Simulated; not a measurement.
Valence configurations of neutral meitnerium (all share [Rn]). Method: scalar-relativistic Kohn-Sham, PBEsol, spin-polarised, spherical densities, finite nucleus; open shells are filled with parallel spins first (spin-orbit coupling, left out, can overturn this in heavy ions); Fermi nuclear charge, rms radius 6.02 fm (estimated from 0.836 A^(1/3) + 0.57 fm); computed with a radial shooting solver on a logarithmic mesh with Libxc functionals. Energies are relative to 5f14 6d7 7s2; eigenvalues in eV for spin up.

| valence | E (eV) | moment (Bohr magnetons) | e(5f) | e(6d) | e(7p) | e(7s) |
|---|---|---|---|---|---|---|
| 5f14 6d7 7s2 | 0.000 | 3 | -50.024 | -6.595 | - | -8.643 |
| 5f12 6d7 7s2 7p2 | 113.76 | 7 | -70.971 | -14.801 | -3.673 | -13.558 |
| 5f14 6d7.5 7s1.5 | 1.218 | 3 | -49.253 | -6.119 | - | -8.441 |
| 5f14 6d6.5 7s1.5 7p1 | 5.173 | 5 | -52.980 | -9.213 | -2.499 | -10.785 |
| 5f13.5 6d7.5 7s2 | 22.935 | 3 | -53.171 | -6.944 | - | -8.654 |
| 5f14 6d6.5 7s2 7p0.5 | 2.062 | 4 | -51.975 | -8.226 | -1.907 | -9.895 |
| 5f13 6d8 7s2 | 46.998 | 3 | -56.325 | -7.288 | - | -8.658 |
| 5f13.5 6d7 7s2 7p0.5 | 25.318 | 4 | -55.185 | -8.636 | -1.876 | -9.949 |
| 5f12 6d9 7s2 | 98.528 | 3 | -62.661 | -7.965 | - | -8.648 |
| 5f13 6d7 7s2 7p1 | 52.688 | 5 | -60.391 | -10.675 | -2.515 | -11.188 |

A standard periodic table (an extrapolation for this element) lists [Rn] 5f14 6d7 7s2 as the ground configuration; this level of theory agrees among the configurations tried. The energies are those of spherical high-spin densities, not of single terms.

Timing: 10 timed runs behind this took 0.36 to 0.42 s of wall time each (median 0.38 s), on one thread (processor not recorded).
